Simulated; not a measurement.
One start relaxed at several levels (unnamed code in def2-TZVP with def2 ECPs; the program runs unrestricted): OsO, multiplicity 3.

```xyz
2

Os    -0.0074     0.0199    -0.9449
O      0.0074    -0.0199     0.9449
```
Charge 0, spin multiplicity 3.

Bonds are judged by distance (1.2 times the sum of covalent radii, 1.32 for bridging hydrogen, 1.5 where pieces are held stiffly; atoms across a flat four-ring of two O, N, S or halogen bridges, and doubly bridged s-block atoms, are not joined).

The multiplicity alone is fixed; the levels may sit in different spatial states.

```
level         first stationary point  lowering from it (kcal/mol)  final structure  point group  O–Os bonds (Å)  lowest mode (cm⁻¹)  rough cost (core-s, shared machine)
------------  ----------------------  ---------------------------  ---------------  -----------  --------------  ------------------  -----------------------------------
PBE                          minimum                          0.0       same bonds          C∞v           1.674                 975                                   90
r2SCAN                       minimum                          0.0       same bonds          C∞v           1.674                1003                                  200
B3LYP (VWN5)                 minimum                          0.0       same bonds          C∞v           1.667                1049                                   70
PBE0                         minimum                          0.0       same bonds          C∞v               …                   …                                   90
```

Problem. Estimate the withheld PBE0 entries.

Solution. 
- PBE0, O–Os bonds (Å): 1.659
- PBE0, lowest mode (cm⁻¹): 1023

Spin–orbit coupling is left out, which matters for heavy atoms.
PBE: At this level the state lies 0.31 kcal/mol above the end found at multiplicity 5.
PBE: At the end point <S²> = 2.10.
r2SCAN: At this level the state lies 5.83 kcal/mol above the end found at multiplicity 5.
r2SCAN: <S²> is 2.45 against 2.00 for a pure state, so the energy is that of a mixture of spin states.
B3LYP (VWN5): At this level the state lies 2.02 kcal/mol above the end found at multiplicity 5.
B3LYP (VWN5): At the end point <S²> = 2.01.
PBE0: At this level the state lies 5.90 kcal/mol above the end found at multiplicity 5.
PBE0: <S²> is 2.26 against 2.00 for a pure state.
